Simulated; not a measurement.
Pu III, 92 electrons, occupied as [Rn] 5f4.75 7s1.25 (fractional occupations, a model configuration). Method: Dirac Kohn-Sham, BLYP, spin-unpolarised, spherical densities, finite nucleus; open shells are shared between the two j in proportion to 2j + 1; Fermi nuclear charge, rms radius 5.8948 fm; computed with a radial shooting solver on a logarithmic mesh with Libxc functionals.

Spin-orbit splittings of the eigenvalues, e(l+1/2) - e(l-1/2), with zeta = 2 splitting/(2l+1) and mean radii in bohr:

shell  occ.  splitting (eV)  zeta (eV)  <r> j=l-1/2  <r> j=l+1/2
2p        6            4262       2841      0.04413      0.05463
3p        6           987.4      658.3       0.1336       0.1525
3d       10           198.0      79.20       0.1313       0.1369
4p        6           260.3      173.5       0.3070       0.3440
4d       10           47.55      19.02       0.3398       0.3508
4f       14           12.63      3.607       0.3379       0.3433
5p        6           63.38      42.25       0.6635       0.7427
5d       10           9.464      3.786       0.8258       0.8536
5f     4.75           1.146     0.3276        1.280        1.314
6p        6           10.66      7.109        1.555        1.784

Time and hardware: the calculation behind this needed 0.19 s (wall time) on one thread of Arm Neoverse V2. The host was shared with other jobs.
